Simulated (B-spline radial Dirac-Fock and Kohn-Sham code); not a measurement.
## Po⁷⁴⁺: eigenvalues, ΔSCF and the reference

System: polonium as Po⁷⁴⁺ in the configuration 1s2 2s2 2p6.

The density-functional columns are spherical, spin-unpolarised Dirac-Kohn-Sham results without Breit or QED terms: −ε is minus the orbital energy of the initial state and ΔSCF the difference of two total energies. The reference in the last column comes from multi-electron Dirac-Fock with separately optimised hole states, Breit and Lamb-shift corrections added in first order. All numbers are from a B-spline atomic structure program, in eV; a selection of levels is shown. The Kohn-Sham columns are given as differences from the reference. For the 1s level of heavy atoms much of the gap between ΔSCF and the reference is the Breit and QED part, -521.4 eV here; for other levels the error of the functional can be larger.

| level | LDA −ε − DF | LDA ΔSCF − DF | Dirac-Fock |
| --- | --- | --- | --- |
| K | -208.7 | +527.5 | 100432.3 |
| L1 | -193.4 | -9.9 | 23769.8 |
| L2 | -127.7 | +98.1 | 23182.0 |
| L3 | -153.2 | +39.8 | 20666.1 |

For the outermost level NIST gives 20670 ± 90 eV (theoretical); the differences from it are LDA −ε -157.14, LDA ΔSCF +35.88, Dirac-Fock -3.90 eV.

Values without a named source are computed, but for edge energies of neutral atoms, which are taken from tables.
